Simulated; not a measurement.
Geometry optimisation, DFT PBE-D3(BJ), scalar-relativistic, plane waves, PAW.

Input:

```yaml
crystal:
  lattice:
    - [6.87, 0.0, 0.0]
    - [3.435, 5.949595, 0.0]
    - [0.0, 0.0, 15.58843]
  atoms:
    - { symbol: Be, position: [0.0, 0.0, 0.0641501] }
    - { symbol: Be, position: [0.3333333, 0.0, 0.0641501] }
    - { symbol: Be, position: [0.6666667, 0.0, 0.0641501] }
    - { symbol: Be, position: [0.0, 0.3333333, 0.0641501] }
    - { symbol: Be, position: [0.3333333, 0.3333333, 0.0641501] }
    - { symbol: Be, position: [0.6666667, 0.3333333, 0.0641501] }
    - { symbol: Be, position: [0.0, 0.6666667, 0.0641501] }
    - { symbol: Be, position: [0.3333333, 0.6666667, 0.0641501] }
    - { symbol: Be, position: [0.6666667, 0.6666667, 0.0641501] }
    - { symbol: Be, position: [-0.1111111, 0.2222222, 0.1792493] }
    - { symbol: Be, position: [0.2222222, 0.2222222, 0.1792493] }
    - { symbol: Be, position: [0.5555556, 0.2222222, 0.1792493] }
    - { symbol: Be, position: [-0.1111111, 0.5555556, 0.1792493] }
    - { symbol: Be, position: [0.2222222, 0.5555556, 0.1792493] }
    - { symbol: Be, position: [0.5555556, 0.5555556, 0.1792493] }
    - { symbol: Be, position: [-0.1111111, 0.8888889, 0.1792493] }
    - { symbol: Be, position: [0.2222222, 0.8888889, 0.1792493] }
    - { symbol: Be, position: [0.5555556, 0.8888889, 0.1792493] }
    - { symbol: Be, position: [0.0, 0.0, 0.2943484] }
    - { symbol: Be, position: [0.3333333, 0.0, 0.2943484] }
    - { symbol: Be, position: [0.6666667, 0.0, 0.2943484] }
    - { symbol: Be, position: [0.0, 0.3333333, 0.2943484] }
    - { symbol: Be, position: [0.3333333, 0.3333333, 0.2943484] }
    - { symbol: Be, position: [0.6666667, 0.3333333, 0.2943484] }
    - { symbol: Be, position: [0.0, 0.6666667, 0.2943484] }
    - { symbol: Be, position: [0.3333333, 0.6666667, 0.2943484] }
    - { symbol: Be, position: [0.6666667, 0.6666667, 0.2943484] }
    - { symbol: Pd, position: [0.1578053, 0.828036, 0.4303467] }
basis:
  ecutwfc: 420.0
kpoints:
  mp_grid: { grid: [2, 2, 1] }
hamiltonian:
  xc: pbe
  dispersion: d3bj
scf:
  occupations: { method: fermi_dirac, width: 0.15 }
  lower_state_search: "off"
relax:
  f_tol: 0.08
  max_steps: 25
  adjacent_minimum: "off"
  constraints: [{ sites: [0, 1, 2, 3, 4, 5, 6, 7, 8] }]
```

Launched with:

```bash
$ dft run input.yaml --threads 1 --pin off --max-ram 3072MiB --backend cpu --events-out ev --progress --plain --runs-dir out
```

Problem. Where does it end, and by what steps?

Solution. It converged. The force dipped under the threshold on the way, but the program's further checks kept it going. Limits of this set-up: coarse k mesh, thin slab, slab without dipole correction. After 14 steps the energy has fallen by 0.898 eV; Pd28 moved furthest, 0.76 Å.

| step | energy less start (eV) | largest force component (eV/Å) | accepted |
| --- | --- | --- | --- |
| 0 | 0.0000 | 2.529 | yes |
| 1 | -0.4841 | 1.636 | yes |
| 2 | -0.7389 | 0.342 | yes |
| 3 | -0.7933 | 0.191 | yes |
| 4 | -0.8133 | 0.137 | yes |
| 5 | -0.8214 | 0.041 | yes |
| 6 | -0.8216 | 0.043 | yes |
| 7 | -0.8228 | 0.010 | yes |
| 8 | -0.8228 | 0.007 | yes |
| 9 | -0.8230 | 0.018 | yes |
| 10 | -0.8403 | 0.427 | yes |
| 11 | -0.8607 | 0.135 | yes |
| 12 | -0.8767 | 0.302 | yes |
| 13 | -0.8984 | 0.051 | yes |
| 14 | -0.8984 | 0.051 | yes |

```xyz
28
Lattice="6.8700 0.0000 0.0000 3.4350 5.9496 0.0000 0.0000 0.0000 15.5884" Properties=species:S:1:pos:R:3
Be 0.000 0.000 1.000
Be 2.290 0.000 1.000
Be 4.580 0.000 1.000
Be 1.145 1.983 1.000
Be 3.435 1.983 1.000
Be 5.725 1.983 1.000
Be 2.290 3.966 1.000
Be 4.580 3.966 1.000
Be 6.870 3.966 1.000
Be 0.001 1.555 2.779
Be 2.099 1.205 2.856
Be 4.770 1.206 2.856
Be 1.289 3.248 2.806
Be 3.436 3.475 2.814
Be 5.584 3.250 2.804
Be 2.154 5.189 2.775
Be 4.714 5.191 2.774
Be 6.869 5.433 2.831
Be -0.002 0.134 4.298
Be 2.282 -0.019 4.690
Be 4.585 -0.015 4.687
Be 1.144 2.004 4.640
Be 3.435 1.933 4.581
Be 5.726 2.004 4.636
Be 2.261 3.916 4.638
Be 4.614 3.914 4.635
Be 6.872 3.943 4.562
Pd 3.445 5.062 6.142
```

Whether the end is a true minimum wasn't checked by a vibrational analysis.

Time of the run: 97 s on 1 thread of AMD EPYC 7R13 Processor (Zen 3), with other jobs on the host, peak memory 0.86 GiB.
